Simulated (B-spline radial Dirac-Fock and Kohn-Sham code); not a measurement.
# X-ray scattering factor of Rf³⁴⁺

System: rutherfordium as Rf³⁴⁺, [Xe] 4f14 5d2 (predicted ground configuration).

Model: Dirac-Fock densities. Program: a B-spline atomic structure program. f₀ is the Fourier transform of the spherical electron density, S the Waller-Hartree incoherent function, and s = sin θ/λ.

```csv
s (Å⁻¹),f₀,S
0,70.000,0.000
0.08,69.689,0.261
0.1,69.516,0.405
0.12,69.304,0.580
0.15,68.919,0.897
0.19,68.281,1.413
0.23,67.509,2.027
0.28,66.368,2.911
0.35,64.483,4.318
0.43,61.992,6.087
0.52,58.883,8.179
0.64,54.466,10.999
0.79,48.920,14.444
0.97,42.744,18.371
1.2,36.060,22.908
1.47,29.900,27.381
1.81,24.088,32.015
2.23,19.061,36.968
2.74,15.347,42.278
3.37,12.774,47.729
4.15,10.434,52.571
5.1,7.968,56.467
6.28,5.978,59.776
```

f₀ starts at the number of electrons, 70, and has fallen to half at s ≈ 1.25 Å⁻¹. The sum of ⟨r²⟩ over the electrons is 6.617 bohr².

Values without a named source are computed, but for edge energies of neutral atoms, which are taken from tables.
